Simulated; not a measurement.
Species: Db I. Configuration: [Rn] 5f14 6d3 7s2. Method: Dirac Kohn-Sham, PBE, spin-unpolarised, spherical densities, finite nucleus; open shells are shared between the two j in proportion to 2j + 1; Fermi nuclear charge, rms radius 5.96 fm (estimated from 0.836 A^(1/3) + 0.57 fm); computed with a radial shooting solver on a logarithmic mesh with Libxc functionals.

Normalised radial functions P(r) = r R(r) (large component), r in bohr:

r	6d5/2
0.001438	0.0000
0.001981	0.0000
0.002728	0.0001
0.003727	0.0003
0.005132	0.0007
0.007011	0.0016
0.009656	0.0037
0.01319	0.0081
0.01817	0.0173
0.02482	0.0340
0.03418	0.0623
0.04707	0.1001
0.0643	0.1313
0.08855	0.1223
0.121	0.0374
0.1666	-0.1075
0.2276	-0.1848
0.3134	-0.0631
0.4282	0.1824
0.5897	0.2723
0.812	0.0333
1.109	-0.3409
1.528	-0.6028
2.087	-0.6444
2.874	-0.5296
3.927	-0.3548
5.407	-0.1872
7.387	-0.0778
10.17	-0.0218

6d5/2: eigenvalue -2.543 eV, 3 radial nodes at r = 0.132, 0.341, 0.836 bohr, <r> = 2.69 bohr, 90 % of the charge inside 4.35 bohr.

Timing: the run behind this took 0.29 s on one thread (processor not recorded).
